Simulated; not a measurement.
Reactions of C3H10Si2, SMILES `C[Si]1(C)C[SiH2]1`.

Gas-phase electronic energies from the program, PBE0-D4/def2-TZVP geometries. CCSD(T)/CBS is the MP2 limit (def2-TZVPP, def2-QZVPP) plus CCSD(T) − MP2 in def2-TZVPP, frozen cores. This one scheme is used for every species, atoms too. For atomizations the MP2-based limit and the directly extrapolated one differ by several kJ/mol either way, and by 10 to 25 for some Ge, Se and Sn compounds, so smaller differences from it don't rank the levels. No spin–orbit coupling; open shells (•) take unrestricted orbitals. Spin–orbit coupling would lower the free atoms: a little for C, Si. def2 core potentials past Kr. Bonds to Sn are less sure, by a few kJ/mol each and by 10 to 20 or more in all where they break to atoms, as the def2 sets lack core-valence functions. One conformer a species, not always the lowest. Close contacts that the SMILES don't draw, and that count in the energies: H···Si 1.63 Å in `C[Si]1(C)C[SiH2]1`; H···Si 1.62 Å in `C[Si]1(Cl)C[SiH2]1`; H···Si 1.65 Å in `C[Si]1(N)C[SiH2]1`.

```json
{"reaction": "`C[Si]1(C)C[SiH2]1` + `C[O][Sn]([SH])([Cl])[Cl]` → `C[Si]1(Cl)C[SiH2]1` + `C[O][Sn]([CH3])([SH])[Cl]`", "CCSD(T)/CBS(def2) (kJ/mol)": "-12"}
{"reaction": "`C[Si]1(C)C[SiH2]1` → `C[Si]1([SiH3])CC1`", "CCSD(T)/CBS(def2) (kJ/mol)": "21"}
{"reaction": "`C[Si]1(C)C[SiH2]1` → `[SiH3]C1C[SiH2]C1`", "CCSD(T)/CBS(def2) (kJ/mol)": "22"}
{"reaction": "`C[Si]1(C)C[SiH2]1` → 3 C• + 10 H• + 2 Si•", "CCSD(T)/CBS(def2) (kJ/mol)": "5389"}
{"reaction": "`C[Si]1(C)C[SiH2]1` → `C=C([SiH3])[SiH2]C`", "CCSD(T)/CBS(def2) (kJ/mol)": "?"}
{"reaction": "`C[Si]1(C)C[SiH2]1` → `C=C[SiH2][SiH2]C`", "CCSD(T)/CBS(def2) (kJ/mol)": "?"}
{"reaction": "`C[Si]1(C)C[SiH2]1` → `C[SiH2]/C=C/[SiH3]`", "CCSD(T)/CBS(def2) (kJ/mol)": "?"}
{"reaction": "`C[Si]1(C)C[SiH2]1` → `C[SiH]1C[SiH2]C1`", "CCSD(T)/CBS(def2) (kJ/mol)": "-114"}
{"reaction": "`C[Si]1(C)C[SiH2]1` → `CC1([SiH3])C[SiH2]1`", "CCSD(T)/CBS(def2) (kJ/mol)": "62"}
{"reaction": "`C[Si]1(C)C[SiH2]1` + NH₃ → `C[Si]1(N)C[SiH2]1` + CH₄", "CCSD(T)/CBS(def2) (kJ/mol)": "-59"}
```

Task: Fill in the missing values. (An estimate is asked.)

Result: Computed: `C[Si]1(C)C[SiH2]1` → `C=C([SiH3])[SiH2]C`: -9.9 kJ/mol; `C[Si]1(C)C[SiH2]1` → `C=C[SiH2][SiH2]C`: -1.1 kJ/mol; `C[Si]1(C)C[SiH2]1` → `C[SiH2]/C=C/[SiH3]`: -3.6 kJ/mol.

Largest T1 diagnostic: 0.013, for `C[Si]1(C)C[SiH2]1`.

Wall-clock times of runs on species here (4 to 15 atoms): PBE0-D4/def2-TZVPP single point (14 runs), 0.25 to 6.5 s each on 2 to 4 threads, plus one NVIDIA H100 GPU for 2 of the runs; MP2/def2-QZVPP single point (12 runs), 6 to 42 s each on 2 to 4 threads, plus one NVIDIA H100 GPU for 2 of the runs; PBE0-D4/def2-TZVP relaxation (14 runs), 0.85 s to 2.7 min each on 2 to 4 threads, plus one NVIDIA H100 GPU for 2 of the runs; CCSD(T)/def2-TZVPP single point (14 runs), 0.55 s to 17 min each on 2 to 4 threads, plus one NVIDIA H100 GPU for 2 of the runs. They ran on various AMD EPYC, Arm Neoverse and Intel Xeon processors (where recorded). Some hosts and some GPUs were shared with other jobs. The program was a development build.
